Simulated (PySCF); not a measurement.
**Spin-rotation constants: SMILES C=CC1=C(C)C=CCC1, C9H12**

Molfile (atoms numbered from 1):
```
C9H12
     RDKit          3D

 21 21  0  0  0  0  0  0  0  0999 V2000
   -2.4804   -1.6141   -0.0962 C   0  0  0  0  0  0  0  0  0  0  0  0
   -1.8549   -0.4391   -0.1533 C   0  0  0  0  0  0  0  0  0  0  0  0
   -0.4486   -0.1966    0.0841 C   0  0  0  0  0  0  0  0  0  0  0  0
    0.0542    1.0564    0.1974 C   0  0  0  0  0  0  0  0  0  0  0  0
   -0.7794    2.3003    0.0700 C   0  0  0  0  0  0  0  0  0  0  0  0
    1.4662    1.2378    0.4763 C   0  0  0  0  0  0  0  0  0  0  0  0
    2.3474    0.2509    0.3179 C   0  0  0  0  0  0  0  0  0  0  0  0
    1.8934   -1.0872   -0.1732 C   0  0  0  0  0  0  0  0  0  0  0  0
    0.4725   -1.3745    0.3032 C   0  0  0  0  0  0  0  0  0  0  0  0
   -1.9829   -2.5365    0.1488 H   0  0  0  0  0  0  0  0  0  0  0  0
   -3.5376   -1.6881   -0.2865 H   0  0  0  0  0  0  0  0  0  0  0  0
   -2.4448    0.4355   -0.3910 H   0  0  0  0  0  0  0  0  0  0  0  0
   -1.5432    2.3388    0.8465 H   0  0  0  0  0  0  0  0  0  0  0  0
   -0.1549    3.1854    0.1630 H   0  0  0  0  0  0  0  0  0  0  0  0
   -1.2770    2.3401   -0.8982 H   0  0  0  0  0  0  0  0  0  0  0  0
    1.7888    2.2193    0.7938 H   0  0  0  0  0  0  0  0  0  0  0  0
    3.4037    0.4019    0.4832 H   0  0  0  0  0  0  0  0  0  0  0  0
    1.9224   -1.0833   -1.2704 H   0  0  0  0  0  0  0  0  0  0  0  0
    2.5680   -1.8745    0.1672 H   0  0  0  0  0  0  0  0  0  0  0  0
    0.0935   -2.2527   -0.2179 H   0  0  0  0  0  0  0  0  0  0  0  0
    0.4847   -1.6029    1.3760 H   0  0  0  0  0  0  0  0  0  0  0  0
  1  2  2  0
  2  3  1  0
  3  4  2  0
  4  5  1  0
  4  6  1  0
  6  7  2  0
  7  8  1  0
  8  9  1  0
  9  3  1  0
  1 10  1  0
  1 11  1  0
  2 12  1  0
  5 13  1  0
  5 14  1  0
  5 15  1  0
  6 16  1  0
  7 17  1  0
  8 18  1  0
  8 19  1  0
  9 20  1  0
  9 21  1  0
M  END
```

Computed, not measured: PySCF, GIAO BHandHLYP/pcSseg-1 magnetisability, rotational g tensor and spin-rotation constants, non-relativistic, gas phase. Geometry: GFN2-xTB.

Give the nuclear spin-rotation constants along the inertial axes (H = +C I·J) beside the isotropic shieldings.

Rotational constants 2.3673, 1.5034, 0.9503 GHz. A star marks the isotopologue with that one atom substituted, in its own axes.
| atom | isotope | Caa (kHz) | Cbb (kHz) | Ccc (kHz) | mean (kHz) | σ (ppm) |
| --- | --- | --- | --- | --- | --- | --- |
| H10 | 1H | -0.219 | 0.106 | -0.099 | -0.071 | 26.5 |
| H11 | 1H | 0.193 | -0.145 | -0.106 | -0.019 | 26.6 |
| H12 | 1H | -0.160 | 0.107 | -0.096 | -0.050 | 25.0 |
| H13 | 1H | -0.135 | -0.139 | -0.032 | -0.102 | 29.7 |
| H14 | 1H | -0.070 | -0.067 | -0.115 | -0.084 | 30.4 |
| H15 | 1H | -0.170 | -0.150 | -0.008 | -0.109 | 29.5 |
| H16 | 1H | -0.036 | 0.017 | -0.103 | -0.041 | 25.8 |
| H17 | 1H | 0.240 | -0.155 | -0.105 | -0.007 | 25.8 |
| H18 | 1H | -0.254 | -0.160 | 0.030 | -0.128 | 29.7 |
| H19 | 1H | -0.216 | 0.015 | -0.097 | -0.099 | 29.8 |
| H20 | 1H | -0.136 | -0.043 | -0.089 | -0.089 | 29.7 |
| H21 | 1H | -0.245 | -0.153 | 0.025 | -0.124 | 29.7 |
| C1 | 13C* | 0.929 | 0.527 | 0.127 | 0.528 | 68.6 |
| C2 | 13C* | 0.993 | 0.642 | 0.144 | 0.593 | 43.2 |
| C3 | 13C* | 1.013 | 0.618 | 0.130 | 0.587 | 49.4 |
| C4 | 13C* | 1.019 | 0.634 | 0.123 | 0.592 | 47.6 |
| C5 | 13C* | 0.347 | 0.199 | 0.146 | 0.231 | 166.4 |
| C6 | 13C* | 1.094 | 0.521 | 0.168 | 0.594 | 46.3 |
| C7 | 13C* | 1.162 | 0.503 | 0.141 | 0.602 | 48.5 |
| C8 | 13C* | 0.389 | 0.247 | 0.128 | 0.254 | 160.3 |
| C9 | 13C* | 0.395 | 0.237 | 0.131 | 0.254 | 160.8 |

For the geometry as given, no vibrational averaging.

Run time: the PySCF run behind this (21 atoms in its input) took 95 s of wall time on one thread of Arm Neoverse N1, with a peak memory of 0.93 GiB. The host was shared, so the time is rough.
